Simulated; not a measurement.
Reactions of `C[O][Sc]([CH3])[O][SiH3]`.

Isolated molecules relaxed with PBE0-D4/def2-TZVP; ΔE leaves out vibrations. CCSD(T)/CBS is the MP2 limit (def2-TZVPP, def2-QZVPP) plus CCSD(T) − MP2 in def2-TZVPP, frozen cores. This one scheme is used for every species. For Sc outer-core shells are correlated without core-valence functions, which leaves a few kJ/mol of doubt a bond. Scalar relativity is left out up to krypton. One conformer a species, not always the lowest.

```csv
reaction,CCSD(T)/CBS(def2) (kJ/mol)
`C[O][Sc]([CH3])[O][SiH3]` + `COB(F)Cl` → `[CH3][Sc]([Cl])[O][SiH3]` + `COB(F)OC`,-85
`C[O][Sc]([CH3])[O][SiH3]` + HCl → `[CH3][Sc]([Cl])[O][SiH3]` + CH₃OH,-38
`C[O][Sc]([CH3])[O][SiH3]` + NH₃ → `[CH3][Sc]([NH2])[O][SiH3]` + CH₃OH,?
`C[O][Sc]([CH3])[O][SiH3]` + HCl → `C[O][Sc]([Cl])[O][SiH3]` + CH₄,-247
```

(1) Fill in the missing values. (An estimate is asked.)

Largest T1 diagnostic: 0.015, for `C[O][Sc]([Cl])[O][SiH3]`.

Results:

(1) Computed: `C[O][Sc]([CH3])[O][SiH3]` + NH₃ → `[CH3][Sc]([NH2])[O][SiH3]` + CH₃OH: +82.7 kJ/mol.

Wall-clock times of runs on species here: PBE0-D4/def2-TZVP vibrational analysis (10 runs), 1.5 s to 3.6 min each. They ran on 2 to 4 threads of AMD EPYC 7R13 (where recorded), plus one NVIDIA H100 GPU for 4 of the runs. Some shared hosts and GPUs; development build.
